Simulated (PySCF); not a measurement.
Magnetic shielding above rings: a mixed set.

NICS is the negative of the GIAO shielding at a point without a nucleus: at the ring centre (0) and 1 Å above and below it (1); zz is the component along the ring normal. Level: GIAO PBE0/pcSseg-1 (PySCF, non-relativistic, gas phase) on the GFN2-xTB geometries, one conformer each. Atom numbers follow the mapped SMILES.

Question: Order these rings by mean NICS(1)zz, lowest (most negative) first (ppm).
A. ring C5–C6–C7–C8 in `[CH3:1][S:2][CH2:3][SiH2:4][C:5]1=[CH:6][CH2:7][C@H:8]1[F:9]`
B. ring P2–C5–C6–O7–C8–C9 in `[O:1]=[P:2]1([CH2:3][PH2:4])[CH2:5][CH2:6][O:7][CH2:8][CH2:9]1`
C. ring C5–C6–N7–C8–N9 in `[F:1][CH:2]([F:3])[O:4][c:5]1[cH:6][n:7][cH:8][nH:9]1`
D. ring C3–C4–C5–C6–P7–C8 in `[CH3:1][O:2][c:3]1[cH:4][cH:5][cH:6][p:7][c:8]1[F:9]`
E. ring P2–C6–C7 in `[NH:1]=[P:2]1([CH:3]2[CH2:4][CH2:5]2)[CH2:6][CH2:7]1`
F. ring C3–P4–P5–C6–P9 in `[CH2:1]=[CH:2][c:3]1[p:4][p:5][c:6]([CH:7]=[CH2:8])[p-:9]1` (charge -1)
G. ring C2–C3–C4–C5–C11–C12 in `[Cl:1][c:2]1[cH:3][cH:4][c:5](-[n:6]2[cH:7][cH:8][cH:9][n:10]2)[cH:11][cH:12]1`

Answer: C (-28.1), D (-25.1), G (-23.8), F (-21.9), E (-11.7), A (2.3), B (3.7).

```csv
SMILES,ring,NICS(0),NICS(1),NICS(1)zz,HOMA,rms pucker (Å),ring atoms with four or more neighbours
FC(F)Oc1cnc[nH]1,5-membered ring with 2 N; formal bonds all aromatic,-13.8,-10.4,-28.1,0.91,0.00,0
COc1cccpc1F,6-membered ring with P; formal bonds all aromatic,-9.6,-10.7,-25.1,0.94,0.00,0
Clc1ccc(-n2cccn2)cc1,6-membered carbocycle; formal bonds all aromatic,-8.6,-10.1,-23.8,0.99,0.00,0
C=Cc1ppc(C=C)[p-]1,5-membered ring with 3 P; formal bonds all aromatic,-8.6,-10.2,-21.9,–,0.00,0
N=P1(C2CC2)CC1,3-membered ring with P; formal bonds all single,-21.0,-6.1,-11.7,–,0.00,3
CSC[SiH2]C1=CC[C@H]1F,"4-membered carbocycle; formal bonds 1 double, 3 single",3.9,-2.5,2.3,–,0.02,2
O=P1(CP)CCOCC1,6-membered ring with O and P; formal bonds all single,-1.6,-1.6,3.7,–,0.28,5
```

NICS(0) gives another order. The isotropic NICS(1) gives another order. HOMA uses Krygowski's 1993 parameters; it is left out where a ring has a four-coordinate atom, a triple bond, no multiple bond or a kind of bond without parameters. NICS(1) and NICS(1)zz are means over the two faces.

Time and hardware: 7 timed runs behind this (PBE0/pcSseg-1 NMR shielding; inputs of 13 to 21 atoms) took 22 s to 2.9 min of wall time each (median 54 s), on one thread of Arm Neoverse V1 or Arm Neoverse V2 (where recorded). Some hosts were shared, so the times are rough.
